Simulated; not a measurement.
Values are calculated unless marked as measured or tabulated.
Cm+, 95 electrons, occupied as [Rn] 5f7 7s2 (the NIST ground configuration).

Code: a radial shooting solver on a logarithmic mesh with Libxc functionals. Model: Dirac Kohn-Sham, PBE, spin-unpolarised, spherical densities, finite nucleus; open shells fill j = l - 1/2 first; Fermi nuclear charge, rms radius 5.8153 fm.

Energy parts (hartree):
part                       energy
total                 -31339.3078
kinetic                39260.4037
electron-nucleus      -81664.4503
Hartree                11582.6461
exchange-correlation    -517.9073

Orbitals (lengths in bohr, moments of r in powers of bohr; r(90%) holds 90 % of the orbital's charge):
orbital,occ.,eigenvalue (hartree),r(90%),<r>
1s1/2,2,-4717.465,0.0238,0.01281
2s1/2,2,-895.9273,0.0840,0.05290
2p1/2,2,-866.3215,0.0724,0.04254
2p3/2,4,-692.1656,0.0868,0.05333
3s1/2,2,-229.5388,0.204,0.1380
3p1/2,2,-215.7862,0.196,0.1292
3p3/2,4,-175.2121,0.223,0.1486
3d3/2,4,-153.3382,0.199,0.1278
3d5/2,6,-145.3092,0.206,0.1334
4s1/2,2,-60.21496,0.428,0.2987
4p1/2,2,-53.88373,0.429,0.2961
4p3/2,4,-43.07888,0.482,0.3337
4d3/2,4,-32.99038,0.486,0.3287
4d5/2,6,-31.03224,0.502,0.3397
4f5/2,6,-17.74974,0.501,0.3250
4f7/2,8,-17.22108,0.509,0.3303
5s1/2,2,-13.91362,0.866,0.6143
5p1/2,2,-11.36677,0.903,0.6354
5p3/2,4,-8.67904,1.02,0.7151
5d3/2,4,-4.93264,1.15,0.7901
5d5/2,6,-4.53138,1.19,0.8178
5f5/2,6,-0.54626,1.94,1.209
5f7/2,1,-0.49510,2.01,1.247
6s1/2,2,-2.32064,1.91,1.348
6p1/2,2,-1.56558,2.16,1.499
6p3/2,4,-1.12749,2.53,1.746
7s1/2,2,-0.38492,5.02,3.488

The highest occupied level is 7s1/2 at -10.474 eV. The electron density at the nucleus is 8.671e+06 e/bohr^3. For comparison, the ionisation energy in NIST's Atomic Spectra Database is 12.4 eV (semi-empirical). In exact Kohn-Sham theory the highest level is minus the ionisation energy, but local and semilocal functionals leave it too shallow, through self-interaction and a potential that decays too fast; potentials with the right tail come closer. The density falls to 0.001 e/bohr^3 at r = 4.81 bohr.

Beside tabulated values, note that spin-unpolarised runs miss the spin-polarisation part of the exchange energy of open shells.

The run behind this took 0.28 s of wall time on one thread of Arm Neoverse N1. The host was shared, so the time is rough.
